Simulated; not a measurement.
Compare A (`CC(F)[O][GaH][NH2]`) with its isomer B (`C[N](C)[Ga]([OH])[F]`).

Isolated molecules relaxed with PBE0-D4/def2-TZVP; ΔE leaves out vibrations. CCSD(T)/CBS is the MP2 limit (def2-TZVPP, def2-QZVPP) plus CCSD(T) − MP2 in def2-TZVPP, frozen cores. DFT in def2-TZVPP. B3LYP here is the variant with VWN-RPA as its local correlation; programs differ in this. For Ga outer-core shells are correlated without core-valence functions, which leaves a few kJ/mol of doubt a bond. Scalar relativity is left out up to krypton. Each species was taken in one conformer, which may not be the lowest.

Q: Which is lower in electronic energy at CCSD(T)/CBS, and by how much? (An estimate is asked.)

A: Computed: B, by 84.2 kJ/mol.

Q: Give E(B) − E(A) in kJ/mol with B3LYP-D4, B2PLYP, MP2/def2-TZVPP, PBE-D4, CCSD/def2-TZVPP, B3LYP, r2SCAN-D4. (An estimate is asked.)

A: Computed: B3LYP-D4 -78.4, B2PLYP -84.6, MP2/def2-TZVPP -98.4, PBE-D4 -75.6, CCSD/def2-TZVPP -85.6, B3LYP -76.8, r2SCAN-D4 -73.5. None reverses the order clearly.

Largest T1 diagnostic: 0.013.

In def2-TZVPP, CCSD(T) changes the Hartree–Fock value by −12.0 kJ/mol (the triples alone add −0.3 kJ/mol) and MP2 changes it by −24.5 kJ/mol.

Wall-clock times of runs on species here (13 atoms): r2SCAN-D4/def2-TZVPP single point (2 runs), 2.9 to 4.4 s each; PBE0-D4/def2-TZVP vibrational analysis, 1.9 min. They ran on one NVIDIA H100 GPU, with 2 threads of AMD EPYC 7R13. The hosts and some GPUs were shared with other jobs. The program was a development build.
